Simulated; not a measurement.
The californium ion Cf68+, 30 electrons, occupied as [Ar] 3d10 4s2 (the NIST ground configuration). All-electron calculation, non-relativistic Kohn-Sham, LDA (Slater exchange, Perdew-Wang correlation), spin-unpolarised, spherical densities, point nucleus; relativity is left out, which matters for an element this heavy. Program: a radial shooting solver on a logarithmic mesh with Libxc functionals.

Normalised radial functions P(r) = r R(r), r in bohr:

| r | 1s | 4p |
|---|---|---|
| 0.001816 | 2.9312 | 0.0176 |
| 0.002645 | 3.9364 | 0.0359 |
| 0.003852 | 5.0941 | 0.0717 |
| 0.005656 | 6.2694 | 0.1413 |
| 0.008237 | 7.0952 | 0.2629 |
| 0.012 | 7.1601 | 0.4590 |
| 0.01761 | 6.0831 | 0.7322 |
| 0.02565 | 4.0568 | 0.9811 |
| 0.03736 | 1.9006 | 0.9648 |
| 0.05485 | 0.5159 | 0.3276 |
| 0.07989 | 0.0677 | -0.8414 |
| 0.1164 | 0.0030 | -1.4212 |
| 0.1708 | 0.0000 | -0.0107 |
| 0.2488 | 0.0000 | 2.0163 |
| 0.3624 | 0.0000 | 1.7952 |
| 0.532 | 0.0000 | 0.4290 |
| 0.7748 | 0.0000 | 0.0225 |
| 1.128 | 0.0000 | 0.0001 |

1s: eigenvalue -118901 eV, 0 radial nodes, <r> = 0.0154 bohr, 90 % of the charge inside 0.0274 bohr. 4p (empty): eigenvalue -4665.8 eV, 2 radial nodes at r = 0.0615, 0.171 bohr, <r> = 0.288 bohr, 90 % of the charge inside 0.409 bohr.

Time and hardware: the calculation behind this took 0.07 s of wall time on one thread (processor not recorded).
